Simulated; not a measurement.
One change: `FC(F)(F)Br` becomes `N#CC(F)(F)F`.

PBE0-D4/def2-TZVP geometries, multiplicity 1.

Scalar relativity is left out up to krypton.

| property | `FC(F)(F)Br` |
| --- | --- |
| HOMO energy (ωB97M-V/def2-TZVPP) / eV | -11.49 |
| LUMO energy (PBE/def2-TZVPP) / eV | -1.89 |
| HOMO–LUMO gap (ωB97M-V/def2-TZVPP) / eV | 12.80 |
| ideal-gas entropy at 298 K and 1 bar (rigid rotor, harmonic PBE0-D4/def2-TZVP) / J/(mol·K) | 297 |
| HOMO energy (PBE0/def2-TZVPP) / eV | -9.19 |
| HOMO energy (PBE/def2-TZVPP) / eV | -7.75 |

(1) Give the same properties after the change, and the shifts. (An estimate is asked.)

## Answers

(1) Computed: 
| property | `N#CC(F)(F)F` | shift |
| --- | --- | --- |
| HOMO energy (ωB97M-V/def2-TZVPP) / eV | -13.51 | -2.02 |
| LUMO energy (PBE/def2-TZVPP) / eV | -1.91 | -0.02 |
| HOMO–LUMO gap (ωB97M-V/def2-TZVPP) / eV | 15.07 | 2.27 |
| ideal-gas entropy at 298 K and 1 bar (rigid rotor, harmonic PBE0-D4/def2-TZVP) / J/(mol·K) | 298 | 1 |
| HOMO energy (PBE0/def2-TZVPP) / eV | -11.13 | -1.94 |
| HOMO energy (PBE/def2-TZVPP) / eV | -9.62 | -1.87 |

With PBE0 the HOMO falls by 1.94 eV and the LUMO rises by 0.09 eV, so the gap widens by about 2.03 eV. PBE moves the HOMO by -1.87 eV and ωB97M-V by -2.02 eV. The zero-point energy changes by 22.1 kJ/mol with +3 modes.

Spin–orbit coupling is left out; it splits and shifts lone-pair levels of the heavy atoms by tenths of an eV.

Positive LUMOs are unbound, so they and the gaps depend on the basis.

Wall times of runs on species here (5 to 6 atoms): PBE0-D4/def2-TZVPP single point (2 runs), 1.4 to 2.6 s each; B97M-V/def2-TZVPP single point (2 runs), 3.7 to 7.5 s each; wB97M-V/def2-TZVPP single point (2 runs), 5.5 to 8.5 s each; PBE0-D4/def2-TZVP relaxation (2 runs), 11 to 18 s each; PBE0-D4/def2-TZVP vibrational analysis (2 runs), 26 to 83 s each. They ran on 2 to 4 threads of Arm Neoverse V2 (where recorded). Some hosts were shared, and the program was a development build.
